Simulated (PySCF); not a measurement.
**Vertical ionisation from total energies**

System: H4F2Ga2, the fluorine-bridged dimer H2Ga(μ-F)2GaH2, singlet, geometry from GFN2-xTB (such geometries of metal compounds can be far from the true shape). Level: DF-SVWN5/6-31G* run with PySCF. Sums are taken with unrounded values, so a last digit can differ.

Total energies at one geometry, open shells unrestricted:

```
state                           E (Eh)
-------------------------  -----------
charge +0, multiplicity 1  -4043.99153
charge +1, multiplicity 2  -4043.61707
charge +0, multiplicity 3  -4043.78962
```

The neutral's highest filled level lies at -7.38 eV.

### Question
Work out the vertical ionisation energy, the singlet-triplet gap and compare with the orbital energy.

### Answer
IP = E(+1) - E(0) = 0.37446 Eh × 27.2114 eV/Eh = 10.19 eV. The triplet lies 0.20191 Eh = 5.49 eV above the singlet. The orbital estimate -ε(HOMO) = 7.38 eV lies 2.81 eV below this method's own energy difference; for the exact functional the two agree, and approximate functionals with little or no exact exchange put the level too high. All are values of this method in this basis, for the states on which the SCF converged; none is measured.
